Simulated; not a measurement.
Reaction (ligand exchange at the Si–C bond): `[SiH3][CH2][GeH2][SH]` + `B[SiH](O)[SiH3]` → `B[SiH]([SiH3])O[SiH3]` + `[CH3][GeH2][SH]`

Isolated molecules relaxed with PBE0-D4/def2-TZVP; ΔE leaves out vibrations. CBS: MP2 limit from def2 TZ/QZ plus the TZ coupled-cluster correction, frozen cores. Functionals use def2-TZVPP. B3LYP here is the variant with VWN-RPA as its local correlation; programs differ in this. For Ge outer-core shells are correlated without core-valence functions, which leaves a few kJ/mol of doubt a bond. Scalar relativity is left out up to krypton. Each species was taken in one conformer, which may not be the lowest.

`[SiH3][CH2][GeH2][SH]`:

```xyz
12

Si   -1.718    0.079   -0.015
C    -0.079    0.909   -0.387
Ge    1.444   -0.315   -0.397
S     1.315   -1.758    1.298
H    -1.833   -0.231    1.432
H    -2.841    0.980   -0.394
H    -1.846   -1.182   -0.794
H    -0.120    1.384   -1.373
H     0.110    1.699    0.344
H     1.415   -1.211   -1.644
H     2.776    0.456   -0.319
H     1.376   -0.811    2.249
```

`B[SiH](O)[SiH3]`:

Z-matrix (Å, degrees):
```
Si
O 1 1.659
Si 1 2.364 2 111.5
B 1 1.984 2 112.4 3 -117.5
H 1 1.496 2 110.7 3 117.1
H 2 0.958 1 117.2 3 -60.1
H 3 1.491 1 109.6 2 49.7
H 3 1.488 1 111.9 2 -69.9
H 3 1.488 1 110.2 2 169.1
H 4 1.195 1 123.5 2 12.8
H 4 1.197 1 118.2 2 -172.2
```

`B[SiH]([SiH3])O[SiH3]`:

Cartesian coordinates in Å:
```
B 1.543 -1.993 -0.458
Si 0.836 -0.187 -0.031
Si -0.424 -0.451 1.950
O -0.087 0.477 -1.222
Si -1.079 1.728 -1.573
H 1.171 -2.649 -1.386
H 2.326 -2.487 0.301
H 1.947 0.754 0.310
H 0.477 -0.875 3.056
H -1.491 -1.475 1.786
H -1.069 0.839 2.322
H -1.539 1.576 -2.974
H -2.253 1.723 -0.659
H -0.358 3.020 -1.421
```

`[CH3][GeH2][SH]`:

Cartesian coordinates in Å:
```
C 1.016 -0.851 -0.433
Ge -0.451 0.411 -0.235
S -0.819 0.562 1.960
H 1.258 -0.980 -1.489
H 0.735 -1.819 -0.016
H 1.899 -0.483 0.089
H -1.730 -0.087 -0.935
H -0.084 1.801 -0.789
H -1.824 1.445 1.850
```

```tsv
level	ΔE (kJ/mol)
B3LYP	-109.0
MP2/CBS(def2)	-100.7
```

**Question.** What does CCSD(T)/CBS give? (Estimate.)

**Answer.** Computed: -100.6 kJ/mol. The listed levels differ from it by -8.4, -0.1 kJ/mol.

Largest T1 diagnostic among the species: 0.014.

From PBE to PBE0 (25 % exact exchange), in def2-TZVPP and without D4, ΔE moves by −5.2 kJ/mol. In def2-TZVPP, CCSD(T) changes the Hartree–Fock value by +26.2 kJ/mol (the triples alone add +3.9 kJ/mol) and MP2 changes it by +26.1 kJ/mol.

CCSD(T)/CBS has its own doubt, a few kJ/mol and more with outer-core shells, so smaller differences from it don't rank the levels.

Wall-clock times of runs on species here (9 to 14 atoms): PBE0-D4/def2-TZVPP single point (4 runs), 2.8 to 5.5 s each on 2 to 4 threads; PBE0-D4/def2-TZVP relaxation (4 runs), 17 s to 1.9 min each on 2 to 4 threads; PBE0-D4/def2-TZVP vibrational analysis (2 runs), 91 s to 2.7 min each on 2 threads; CCSD(T)/def2-TZVPP single point (4 runs), 5.5 s to 11 min each on 2 to 4 threads, plus one NVIDIA H100 GPU for one of the runs. They ran on various AMD EPYC, Arm Neoverse and Intel Xeon processors. The hosts and some GPUs were shared, and the program was a development build.
